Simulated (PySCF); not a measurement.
**Po: excitation energy**

Po [Xe] 4f14 5d10 6s2 6p4 (3P) → Po [Xe] 4f14 5d10 6s1 6p5 (3P), as a difference of total energies. Computed with PySCF 2.14 in x2c-TZVPPall, with scalar relativity by spin-free X2C-1e. Correlated levels: valence: [Xe] 4f14 5d10 frozen. The calculations carry no spin-orbit coupling.

| method | excitation energy (eV) |
| --- | --- |
| UHF | 11.920 |
| MP2 (valence) | 11.167 |
| SCS-MP2 (valence) | 11.053 |
| CCSD (valence) | 9.990 |
| CCSD(T) (valence) | 9.510 |

**Question.** How much does correlation contribute at CCSD(T) (valence)?

**Answer.** 9.510 − (11.920) = -2.410 eV, measured against UHF.

Spin-orbit coupling is strong in these open shells (close to jj coupling). The scalar numbers leave it out and a first-order estimate fails, so it can dominate the gap to the real levels.

The upper state lies above the first ionisation limit, where it may autoionise and the basis confines it.

The coupled-cluster amplitudes are large for the upper state (T1 above 0.03 or a double amplitude above 0.15), so a single reference is strained.
